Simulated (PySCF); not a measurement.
Finite-field polarisability of Cd (cadmium, neutral)

[Kr] 4d10 5s2, closed-shell 1S. All numbers are calculated (PySCF 2.14, a scalar-relativistic core potential, in aug-cc-pVDZ-PP with ECP28MDF (5s5p4d2f, 54 functions)). Frozen: 4s2 4p6. Energy changes in a uniform field (μhartree):

| axis | F (au) | HF | MP2 | CCSD | CCSD(T) |
| --- | --- | --- | --- | --- | --- |
| x | 0.0018 | -103.267 | -67.226 | -80.044 | -77.681 |
| x | 0.0036 | -413.299 | -268.999 | -320.307 | -310.844 |

(1) Derive α along x at CCSD(T) from the two fields.

(2) And the mean polarisability at each level?

A double-zeta set is small for polarisabilities.

Results:

(1) With ΔE = −αF²/2 − γF⁴/24, α = −(16 ΔE(F) − ΔE(2F))/(6F²) = 47.94 bohr³.

(2) HF 63.73, MP2 41.49, CCSD 49.40, CCSD(T) 47.94 bohr³. Reference: 46 ± 2 bohr³ (recommended; Schwerdtfeger and Nagle, table of static dipole polarizabilities (2023 update)).
